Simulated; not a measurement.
Reactions of `OCCO[SiH3]`.

Gas-phase electronic energies from the program, PBE0-D4/def2-TZVP geometries. CCSD(T)/CBS is the MP2 limit (def2-TZVPP, def2-QZVPP) plus CCSD(T) − MP2 in def2-TZVPP, frozen cores. This one scheme is used for every species, atoms too. DFT in def2-TZVPP. No spin–orbit coupling; open shells (•) take unrestricted orbitals. Spin–orbit coupling would lower the free atoms: a little for C, O, Si. def2 core potentials past Kr. For In outer-core shells are correlated without core-valence functions, so the limit isn't a true one: a few kJ/mol of doubt a bond, and 10 to 20 or more in all where bonds break to atoms. Each species was taken in one conformer, which may not be the lowest. Close contacts that the SMILES don't draw, and that count in the energies: In···O 2.48 Å in `OC[CH2][InH2]`.

```tsv
reaction	B2PLYP (eV)	MP2/CBS(def2) (eV)	CCSD(T)/CBS(def2) (eV)
`OCCO[SiH3]` → 2 C• + 8 H• + 2 O• + Si•	48.88	50.18	49.54
`OCCO[SiH3]` + `CN[SiH3]` → `OCCN[SiH3]` + `CO[SiH3]`	0.07	0.06	0.07
`OCCO[SiH3]` + `[InH3]` → `OC[CH2][InH2]` + silanol	-0.74	-1.02	-0.89
`OCCO[SiH3]` → `OCOC[SiH3]`	1.33	1.40	1.33
`OCCO[SiH3]` → `OCCO` + `[SiH2]`	3.35	3.60	3.36
`OCCO[SiH3]` + CH₃OH → `COCCO` + silanol	-0.17	-0.17	-0.16
`OCCO[SiH3]` + `BO` → `BOCO[SiH3]` + CH₃OH	0.39	0.47	0.43
`OCCO[SiH3]` → `[CH2]` (triplet) + `OCO[SiH3]`	4.28	4.52	4.40
`OCCO[SiH3]` + `BS` → `BSCO` + `CO[SiH3]`	0.22	0.22	0.24
`OCCO[SiH3]` + H₂ → `CCO[SiH3]` + H₂O	-1.05	-1.09	-1.07
```

Largest T1 diagnostic: 0.015, for `BS`.

Wall times of runs on species here (2 to 14 atoms): PBE0-D4/def2-TZVPP single point (21 runs), 0.05 to 5.5 s each; PBE0-D4/def2-TZVP vibrational analysis (17 runs), 0.15 s to 3.7 min each. They ran on 2 to 4 threads of various AMD EPYC and Arm Neoverse processors (where recorded). Some hosts were shared, and the program was a development build.
